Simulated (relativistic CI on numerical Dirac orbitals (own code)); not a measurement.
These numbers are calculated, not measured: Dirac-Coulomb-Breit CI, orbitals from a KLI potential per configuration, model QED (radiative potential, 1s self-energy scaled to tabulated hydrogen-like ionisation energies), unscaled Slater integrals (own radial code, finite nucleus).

The strongest absorption lines from the ground level of an ion, among the configurations computed and to levels below about 20400 eV (vacuum wavelength in nm, gf): 0.06861 (0.85), 0.07447 (0.95), 0.07451 (1.5), 0.07452 (2), 0.07748 (0.69), 0.09066 (4.2), 0.09078 (1.3), 0.32396 (0.49).

**Question.** Which ion is it?
A. Ra LXXIX
B. Tl LXXIV
C. Ra LXXXI
D. No XCV

**Answer.** C. Ra LXXXI has 8 electrons and the ground level 2s²2p⁴ ³P2; the strongest line goes to 2s²2p³3d ³D°3. The pattern of lines fixes the number of electrons, and along that sequence the line energies rise steadily with the charge (about as its square where n changes within one kind of shell, about linearly where n is kept but much faster in heavy ions where fine structure, which grows about as Z⁴, sets the gap, and irregularly where shells cross), which fixes Z. Configurations outside the model, such as inner-shell arrays, can give stronger lines. At this charge energies of transitions that change n are usually good to better than 1 %, and those within a shell (Δn = 0) to a few per cent.

LS names give the leading component of a level, which can be under half, so a name can repeat, a term be missing and a line seem to break the LS rules.

Cost: the run behind this took 1 s on one thread (processor not recorded).
